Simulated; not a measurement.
All-electron atom: Np11+ in [Kr] 4d10 4f14 5s2 5p5 5d10 6s2 6p3 (not the ground configuration).

All-electron calculation, scalar-relativistic Kohn-Sham, r2SCAN, spin-polarised, spherical densities, finite nucleus; open shells are filled with parallel spins first (spin-orbit coupling, left out, can overturn this in heavy ions); meta-GGA in the generalised Kohn-Sham scheme; Fermi nuclear charge, rms radius 5.7436 fm. Program: a radial shooting solver on a logarithmic mesh with Libxc functionals.

Energy parts (eV):
total: -781353.80
kinetic: 922081.57
electron-nucleus: -1965635.68
Hartree: 275104.53
exchange-correlation: -12904.23

Orbitals (lengths in bohr, moments of r in powers of bohr; <r^-3> diverges for s and p1/2):
| orbital | occ. | eigenvalue (eV) | <r^4> | <r^-3> |
|---|---|---|---|---|
| 1s up | 1 | -119345.8 | 1.852e-07 | - |
| 1s down | 1 | -119345.0 | 1.852e-07 | - |
| 2s up | 1 | -22597.79 | 0.00002521 | - |
| 2s down | 1 | -22597.60 | 0.00002521 | - |
| 2p up | 3 | -18744.67 | 0.00002319 | 49760 |
| 2p down | 3 | -18744.21 | 0.00002319 | 49760 |
| 3s up | 1 | -5881.599 | 0.0008864 | - |
| 3s down | 1 | -5881.328 | 0.0008864 | - |
| 3p up | 3 | -4810.885 | 0.001066 | 12150 |
| 3p down | 3 | -4810.538 | 0.001066 | 12150 |
| 3d up | 5 | -3892.601 | 0.0008263 | 1333 |
| 3d down | 5 | -3892.213 | 0.0008262 | 1333 |
| 4s up | 1 | -1655.042 | 0.01775 | - |
| 4s down | 1 | -1654.374 | 0.01775 | - |
| 4p up | 3 | -1303.808 | 0.02470 | 3218 |
| 4p down | 3 | -1303.186 | 0.02466 | 3217 |
| 4d up | 5 | -953.1721 | 0.03094 | 323.2 |
| 4d down | 5 | -952.4694 | 0.03085 | 323.3 |
| 4f up | 7 | -584.4091 | 0.03473 | 72.56 |
| 4f down | 7 | -583.6368 | 0.03455 | 72.64 |
| 5s up | 1 | -509.1644 | 0.3047 | - |
| 5s down | 1 | -506.4288 | 0.3059 | - |
| 5p up | 3 | -397.7395 | 0.4817 | 796.8 |
| 5p down | 2 | -395.2991 | 0.4815 | 792.5 |
| 5d up | 5 | -278.7677 | 0.8665 | 69.49 |
| 5d down | 5 | -276.4640 | 0.8495 | 69.38 |
| 6s up | 1 | -203.3598 | 4.441 | - |
| 6s down | 1 | -197.9842 | 4.289 | - |
| 6p up | 3 | -167.4471 | 7.096 | 215.4 |
| 6p down | 0 | -161.1727 | 7.069 | 221.7 |

The highest occupied level is 6p up at -167.45 eV. The spin density at the nucleus is -86.4 e/bohr^3 (1s -26.7, 2s 12.5, 3s 19.1, 4s 21.6, 5s 10.3, 6s -123.2). The electron density at the nucleus is 7.465e+06 e/bohr^3 (large components only). Spin moment in Bohr magnetons: 4.

Cost: the calculation behind this took 0.29 s (wall time) on one thread (processor not recorded).
